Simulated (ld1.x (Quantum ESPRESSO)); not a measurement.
**revPBE TM dataset for Cr, fully relativistic all-electron reference.**

Cr (Z = 24), norm-conserving Troullier–Martins (Kleinman–Bylander form), made with ld1.x (Quantum ESPRESSO) 7.5 (revPBE, fully relativistic). Core [Ne], reference 3s2 3p6 3d6 4s0 4p0. Waves: 3p (bound): rc 0.90 bohr; 3d (bound): rc 1.85 bohr; 4f channel at 0.15 Ry: rc 1.75 bohr; 3s (bound): rc 1.15 bohr. Local part: the s channel. Core correction: none.

Open shells are filled in proportion to 2j + 1 (rel_dist='average').

All-electron outer shells of the reference configuration (revPBE, scalar-relativistic, ld1.x):

```tsv
shell	level (eV)	outermost node (bohr)	outermost maximum (bohr)
2s	-664.86	0.09	0.24
2p	-558.27	–	0.20
3s	-71.81	0.36	0.78
3p	-43.30	0.33	0.80
4s	-3.46	1.13	2.85
3d	-1.27	–	0.86
4p	-0.82	1.26	4.41
```

Calculated quality:

| Property | Result |
| --- | --- |
| Largest excitation error | +453 meV (all-electron minus pseudo) for 3s2 3p6 3d4 4s2 4p0, out of 7 test configurations |

A Bessel basis up to 400 Ry misses an occupied level by 0.05 Ry, so cutoffs and ghosts were not judged.

Generation and tests took about 7.8 s on one core of a shared server CPU.
